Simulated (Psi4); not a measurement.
BrSi, charge +1, singlet, geometry from GFN2-xTB (a state made from the parent by changing its charge); PBE0/6-311G** in Psi4.

The Psi4 input:
```
memory 2 GB

molecule {
1 1
Si   -0.00000000   -0.00000000   -1.52906762
Br    0.00000000    0.00000000    0.61162705
}

set {
  basis 6-311g**
  scf_type pk
  puream true
  d_convergence 1e-8
  dft_radial_points 99
  dft_spherical_points 590
}

energy('pbe0')
print_variables()
```

Output, abridged:

```
   => Loading Basis Set <=

    Name: 6-311G**
    Role: ORBITAL
    Keyword: BASIS

         ---------------------------------------------------------
                                   SCF
               by Justin Turney, Rob Parrish, Andy Simmonett
                          and Daniel G. A. Smith
                              RKS Reference
         ---------------------------------------------------------

  ==> Geometry <==

    Molecular point group: c2v
    Full point group: C_inf_v

    Geometry (in Angstrom), charge = 1, multiplicity = 1:

       Center              X                  Y                   Z               Mass
    ------------   -----------------  -----------------  -----------------  -----------------
         SI           0.000000000000     0.000000000000    -1.580426093085    27.976926534650
         BR           0.000000000000     0.000000000000     0.560268576915    78.918337600000

  Running in c2v symmetry.

  Rotational constants: A = ************  B =      0.17810  C =      0.17810 [cm^-1]
  Rotational constants: A = ************  B =   5339.34862  C =   5339.34862 [MHz]
  Nuclear repulsion =  121.127425065387769

  Charge       = 1
  Multiplicity = 1
  Electrons    = 48
  Nalpha       = 24
  Nbeta        = 24

  ==> Algorithm <==

  SCF Algorithm Type is PK.
  DIIS enabled.
  MOM disabled.
  Fractional occupation disabled.
  Guess Type is SAD.
  Energy threshold   = 1.00e-06
  Density threshold  = 1.00e-08
  Integral threshold = 1.00e-12

  ==> Primary Basis <==

  Basis Set: 6-311G**
    Blend: 6-311G**
    Number of shells: 30
    Number of basis functions: 70
    Number of Cartesian functions: 74
    Spherical Harmonics?: true
    Max angular momentum: 2

  ==> DFT Potential <==

   => LibXC <=

    Version 7.1.2
    S. Lehtola, C. Steigemann, M. J. T. Oliveira, and M. A. L. Marques,  SoftwareX 7, 1–5 (2018) (10.1016/j.softx.2017.11.002)

   => Composite Functional: PBE0 <=

    PBE0 Hyb-GGA Exchange-Correlation Functional

    C. Adamo and V. Barone,  J. Chem. Phys. 110, 6158 (1999) (10.1063/1.478522)
    M. Ernzerhof and G. E. Scuseria,  J. Chem. Phys. 110, 5029 (1999) (10.1063/1.478401)

    Deriv               =              1
    GGA                 =           TRUE
    Meta                =          FALSE

    Exchange Hybrid     =           TRUE
    MP2 Hybrid          =          FALSE

   => Exchange Functionals <=

    0.7500   Perdew, Burke & Ernzerhof

   => Exact (HF) Exchange <=

    0.2500               HF

   => Correlation Functionals <=

    1.0000   Perdew, Burke & Ernzerhof

   => LibXC Density Thresholds  <==

    XC_HYB_GGA_XC_PBEH:  1.00E-15

   => Molecular Quadrature <=

    Radial Scheme          =       TREUTLER
    Pruning Scheme         =           NONE
    Nuclear Scheme         =       TREUTLER

    Blocking Scheme        =         OCTREE
    BS radius alpha        =              1
    Pruning alpha          =              1
    Radial Points          =             99
    Spherical Points       =            590
    Total Points           =         108374
    Total Blocks           =            937
    Max Points             =            256
    Max Functions          =             65
    Weights Tolerance      =       1.00E-15

  ==> Integral Setup <==

  Using in-core PK algorithm.
   Calculation information:
      Number of atoms:                   2
      Number of AO shells:              30
      Number of primitives:             57
      Number of atomic orbitals:        74
      Number of basis functions:        70

      Integral cutoff                 1.00e-12
      Number of threads:                 1

  Performing in-core PK
  Using 6177710 doubles for integral storage.
  We computed 88504 shell quartets total.
  Whereas there are 108345 unique shell quartets.

  ==> DiskJK: Disk-Based J/K Matrices <==

    J tasked:                  Yes
    K tasked:                  Yes
    wK tasked:                  No
    Schwarz Cutoff:          1E-12

  Minimum eigenvalue in the overlap matrix is 1.0600124210E-02.
  Reciprocal condition number of the overlap matrix is 2.6929083815E-03.
    Using symmetric orthogonalization.

  ==> Pre-Iterations <==

  SCF Guess: Superposition of Atomic Densities via on-the-fly atomic UHF (no occupation information).

   -------------------------
    Irrep   Nso     Nmo
   -------------------------
     A1        34      34
     A2         4       4
     B1        16      16
     B2        16      16
   -------------------------
    Total      70      70
   -------------------------

  ==> Iterations <==

                        Total Energy        Delta E     RMS |[F,P]|

   @RKS iter SAD: -2861.43075055651161   -2.86143e+03   0.00000e+00
   @RKS iter   1: -2862.44273435696823   -1.01198e+00   5.25280e-02 ADIIS/DIIS
   @RKS iter   2: -2861.42224829445649    1.02049e+00   6.36663e-02 ADIIS/DIIS
   @RKS iter   3: -2862.82039916522490   -1.39815e+00   1.38182e-02 ADIIS/DIIS
   @RKS iter   4: -2862.86657195761745   -4.61728e-02   4.16932e-03 ADIIS/DIIS
   @RKS iter   5: -2862.88842232815523   -2.18504e-02   2.91716e-04 ADIIS/DIIS
   @RKS iter   6: -2862.88850353859380   -8.12104e-05   7.66618e-05 DIIS
   @RKS iter   7: -2862.88851135139976   -7.81281e-06   1.59798e-05 DIIS
   @RKS iter   8: -2862.88851162449646   -2.73097e-07   4.79686e-06 DIIS
   @RKS iter   9: -2862.88851165228971   -2.77932e-08   4.61356e-07 DIIS
   @RKS iter  10: -2862.88851165245569   -1.65983e-10   5.62005e-08 DIIS
   @RKS iter  11: -2862.88851165245887   -3.18323e-12   5.49998e-09 DIIS
  Energy and wave function converged.

  ==> Post-Iterations <==

   Electrons on quadrature grid:
      Ntotal   =   48.0000001350 ; deviation = 1.350e-07

    Orbital Energies [Eh]
    ---------------------

    Doubly Occupied:

[...]
    Virtual:

[...]
      34A1  1020.772235

    Final Occupation by Irrep:
             A1    A2    B1    B2
    DOCC [    13,    1,    5,    5 ]
    NA   [    13,    1,    5,    5 ]
    NB   [    13,    1,    5,    5 ]

  @RKS Final Energy: -2862.88851165245887

   => Energetics <=

    Nuclear Repulsion Energy =            121.1274250653877687
    One-Electron Energy =               -4211.9421102268661343
    Two-Electron Energy =                1312.0272431143025642
    DFT Exchange-Correlation Energy =     -84.1010696052831719
    Empirical Dispersion Energy =           0.0000000000000000
    VV10 Nonlocal Energy =                  0.0000000000000000
    Total Energy =                      -2862.8885116524588739

Computation Completed

Properties will be evaluated at   0.000000,   0.000000,   0.000000 [a0]

Properties computed using the SCF density matrix

 Multipole Moments:

 ------------------------------------------------------------------------------------
     Multipole            Electronic (a.u.)      Nuclear  (a.u.)        Total (a.u.)
 ------------------------------------------------------------------------------------

 L = 1.  Multiply by 2.5417464519 to convert [e a0] to [Debye]
 Dipole X            :          0.0000000            0.0000000            0.0000000
 Dipole Y            :          0.0000000            0.0000000            0.0000000
 Dipole Z            :          2.7644158           -4.7556188           -1.9912031
 Magnitude           :                                                    1.9912031

 ------------------------------------------------------------------------------------

  Variable Map:
  ----------------------------------------------------------------------------
[...]
  Array Variable Map:
  ----------------------------------------------------------------------------
[...]
[...]
```
